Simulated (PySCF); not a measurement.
Al(H)2(Cl)(OH2) (AlClH4O), SMILES O.[AlH2][Cl] (of its parts, which are bonded in the computed structure), neutral, multiplicity 1.

Geometry optimised at PBE-D3(BJ)/def2-TZVP.

The numbers are results of PySCF with TDA-ωB97X/def2-SVPD, not measurements.

Vertical excitations. Isolated molecule, no solvent.

```
state  energy (eV)  λ (nm)      f                                                                  main pairs
-----  -----------  ------  -----  --------------------------------------------------------------------------
S1            6.72     184  0.014                                            HOMO→LUMO 63 %, HOMO→LUMO+1 26 %
S2            7.46     166  0.002         HOMO→LUMO+1 43 %, HOMO→LUMO+2 22 %, HOMO→LUMO 18 %, HOMO→LUMO+3 7 %
S3            8.13     152  0.056       HOMO−1→LUMO 29 %, HOMO−2→LUMO 24 %, HOMO→LUMO+2 14 %, HOMO→LUMO+3 8 %
S4            8.15     152  0.099                        HOMO−1→LUMO 41 %, HOMO→LUMO+2 25 %, HOMO→LUMO+1 10 %
S5            8.25     150  0.051                      HOMO−3→LUMO 35 %, HOMO−1→LUMO+1 24 %, HOMO−2→LUMO 13 %
S6            8.34     149  0.058    HOMO−2→LUMO 34 %, HOMO−1→LUMO 11 %, HOMO−1→LUMO+1 11 %, HOMO→LUMO+2 10 %
S7            8.55     145  0.212   HOMO−2→LUMO+1 33 %, HOMO→LUMO+3 21 %, HOMO−1→LUMO+1 19 %, HOMO−3→LUMO 7 %
S8            8.61     144  0.150  HOMO−1→LUMO+1 25 %, HOMO−3→LUMO 22 %, HOMO−3→LUMO+1 15 %, HOMO→LUMO+3 13 %
S9            8.81     141  0.044      HOMO→LUMO+3 31 %, HOMO−2→LUMO+1 23 %, HOMO→LUMO+4 9 %, HOMO−2→LUMO 8 %
S10           9.14     136  0.343                    HOMO−3→LUMO+1 57 %, HOMO−3→LUMO 13 %, HOMO−3→LUMO+2 12 %
T1            6.43     193      0                                            HOMO→LUMO 47 %, HOMO→LUMO+1 35 %
T2            7.26     171      0         HOMO→LUMO+1 30 %, HOMO→LUMO+2 28 %, HOMO→LUMO 20 %, HOMO→LUMO+3 9 %
T3            7.60     163      0         HOMO→LUMO+3 26 %, HOMO−1→LUMO 16 %, HOMO→LUMO 10 %, HOMO→LUMO+2 7 %
T4            7.71     161      0                           HOMO−1→LUMO 37 %, HOMO→LUMO+3 14 %, HOMO→LUMO 9 %
```
Triplets are in the Tamm–Dancoff approximation.
